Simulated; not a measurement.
Reactions of `NB(Cl)O[SiH3]`.

Isolated molecules relaxed with PBE0-D4/def2-TZVP; ΔE leaves out vibrations. CCSD(T)/CBS is the MP2 limit (def2-TZVPP, def2-QZVPP) plus CCSD(T) − MP2 in def2-TZVPP, frozen cores. This one scheme is used for every species. DFT in def2-TZVPP. def2 core potentials past Kr. For Sn outer-core shells are correlated without core-valence functions, which leaves a few kJ/mol of doubt a bond. Each species was taken in one conformer, which may not be the lowest.

| reaction | ωB97M-V (kJ/mol) | MP2/CBS(def2) (kJ/mol) | r2SCAN-D4 (kJ/mol) | CCSD(T)/CBS(def2) (kJ/mol) |
| --- | --- | --- | --- | --- |
| `NB(Cl)O[SiH3]` + `O[SiH2][SiH2]S` → `NB(S)Cl` + `O[SiH2][SiH2]O[SiH3]` | 23 | 18 | 24 | 20 |
| `NB(Cl)O[SiH3]` + HCl → `NB(Cl)Cl` + `O[SiH3]` | 34 | 29 | 32 | 35 |
| `NB(Cl)O[SiH3]` + `F[SiH](F)S` → `F[SiH](F)S[SiH3]` + `NB(O)Cl` | 17 | 15 | 13 | 19 |
| `NB(Cl)O[SiH3]` + `[OH][Sn][OH]` → `[OH][Sn][O][SiH3]` + `NB(O)Cl` | -26 | -25 | -24 | -25 |
| `NB(Cl)O[SiH3]` + H₂ → `NBCl` + `O[SiH3]` | 90 | 93 | 94 | 89 |
| `NB(Cl)O[SiH3]` + `O[Si]1(Cl)CO1` → `[SiH3]O[Si]1(Cl)CO1` + `NB(O)Cl` | -21 | -21 | -21 | -21 |
| `NB(Cl)O[SiH3]` + H₂S → `[SiH3]OB(S)Cl` + NH₃ | 46 | 38 | 41 | 42 |
| `NB(Cl)O[SiH3]` + `CC(N)S` → `CC(S)N[SiH3]` + `NB(O)Cl` | 25 | 25 | 23 | 27 |
| `NB(Cl)O[SiH3]` + `CB(N)[SiH3]` → `CB(N)[SiH2][SiH3]` + `NB(O)Cl` | 74 | 78 | 64 | 73 |
| `NB(Cl)O[SiH3]` + H₂O → `NB(O)O[SiH3]` + HCl | -31 | -22 | -30 | -28 |

Largest T1 diagnostic: 0.018, for `[OH][Sn][OH]`.

Wall times of runs on species here (2 to 15 atoms): PBE0-D4/def2-TZVPP single point (25 runs), 0.05 to 5 s each; B97M-V/def2-TZVPP single point (21 runs), 0.15 to 17 s each; PBE0-D4/def2-TZVP relaxation (25 runs), 0.15 s to 3.7 min each; PBE0-D4/def2-TZVP vibrational analysis (21 runs), 0.15 s to 4 min each. They ran on 2 to 4 threads of various AMD EPYC, Arm Neoverse and Intel Xeon processors (where recorded). Some hosts were shared, and the program was a development build.
